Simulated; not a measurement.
Coulomb parameter of the 6d shell of neutral darmstadtium in the model configuration [Rn] 5f14 6d8.5 7s1.5, as a second difference U = [E(n + 0.5) + E(n - 0.5) - 2 E(n)] / (0.5)^2 with all orbitals relaxed. "Bare": the charge of the atom changes with n. "Screened": the 7s shell takes up the change at fixed total charge, which measures U(6d,6d) + U(7s,7s) - 2 U(6d,7s). Method: scalar-relativistic Kohn-Sham, PBE, spin-unpolarised, spherical densities, point nucleus; computed with a radial shooting solver on a logarithmic mesh with Libxc functionals.

| case | configuration | E - E(n) (eV) |
|---|---|---|
| start | [Rn] 5f14 6d8.5 7s1.5 | 0.000 |
| bare +0.5 | [Rn] 5f14 6d9 7s1.5 | -1.994 |
| bare -0.5 | [Rn] 5f14 6d8 7s1.5 | 4.194 |
| screened +0.5 | [Rn] 5f14 6d9 7s1 | 1.159 |
| screened -0.5 | [Rn] 5f14 6d8 7s2 | -1.063 |

U(bare) = 8.802 eV, U(screened by 7s) = 0.387 eV, against the Slater integral F0(6d,6d) = 12.892 eV with frozen orbitals. The step up makes a negative ion, whose loosely bound charge lowers the bare value.

Timing: 5 timed runs behind this took 0.17 to 0.18 s of wall time each (median 0.17 s), on one thread (processor not recorded).
